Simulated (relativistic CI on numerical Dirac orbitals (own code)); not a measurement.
Computed by Dirac-Coulomb-Breit CI, orbitals from a KLI potential per configuration, model QED, unscaled Slater integrals (own radial code, finite nucleus).

Configuration list (outside the closed core [Ar] 3d10): 4s²4p⁶4d³, 4s²4p⁶4d²4f, 4s²4p⁵4d⁴, 4s²4p⁵4d³4f, 4s4p⁶4d⁴, 4s4p⁶4d³4f, 4s²4p⁶4d4f5s, 4s²4p⁶4d²5s, 4s²4p⁶4d²5p, 4s²4p⁵4d³5s, 4s²4p⁶4d²5f, 4s²4p⁶4d5s5p, 4p⁶4d⁴4f, 4s4p⁶4d²4f5s, 4s²4p⁶4d²6s, 4s²4p⁶4d²6p, 4s²4p⁶4d²6f, 4s²4p⁶4d²7p, 4s²4p⁶4d4f², 4s²4p⁶4f³, 4s²4p⁵4d4f³, 4s4p⁶4d4f³, 4s²4p⁶4f²5s, 4p⁶4d⁵, 4p⁵4d⁶, 4p⁵4d⁵4f, 4s²4p⁶4d5s², 4s²4p⁶4f5s², 4s²4p⁵4d4f5s², 4s4p⁶4d4f5s². Double excitations out of closed p, d and f shells are left out; levels of such configurations are missing from the list, as are those of other unlisted configurations, and high levels can miss mixing partners. These lack a partner that the ground configuration has and come out too high: 4s²4p⁶4d²5p, 4s²4p⁵4d³5s, 4s²4p⁶4d²5f, 4s²4p⁶4d²6s, 4s²4p⁶4d²6p.

At this charge energies of transitions that change n are usually good to better than 1 %, and those within a shell (Δn = 0) to a few per cent.

Outline of the computed level scheme of Bh LXIX. Lowest level of each configuration: 4s²4p⁶4d³ ²D3/2 at 0.000 eV; 4s²4p⁵4d⁴ ²P°3/2 at 296.201 eV; 4s²4p⁶4d²4f ⁴H°7/2 at 458.668 eV.

Some strong electric-dipole decays among the lowest 45 levels: 4s²4p⁶4d²4f ²D°3/2 → 4s²4p⁶4d³ ²D3/2 (5.7e+12 s⁻¹); 4s²4p⁶4d²4f ²P°1/2 → 4s²4p⁶4d³ ²D3/2 (4.0e+12 s⁻¹); 4s²4p⁶4d²4f ²P°3/2 → 4s²4p⁶4d³ ²D3/2 (3.0e+12 s⁻¹); 4s²4p⁵4d⁴ ⁴D°1/2 → 4s²4p⁶4d³ ²D3/2 (1.2e+12 s⁻¹); 4s²4p⁵4d⁴ ²D°3/2 → 4s²4p⁶4d³ ²D3/2 (7.7e+11 s⁻¹); 4s²4p⁶4d²4f ⁴F°5/2 → 4s²4p⁶4d³ ²D3/2 (5.9e+11 s⁻¹); 4s²4p⁵4d⁴ ²F°5/2 → 4s²4p⁶4d³ ²D3/2 (5.3e+11 s⁻¹); 4s²4p⁶4d²4f ²F°7/2 → 4s²4p⁶4d³ ⁴F5/2 (2.2e+11 s⁻¹).

LS names give the leading component of a level, which can be under half, so a name can repeat, a term be missing and a line seem to break the LS rules.

The run behind this needed 21 s on one thread of Intel Xeon Platinum 8375C (Ice Lake). The host was shared with other jobs, which can slow a run.
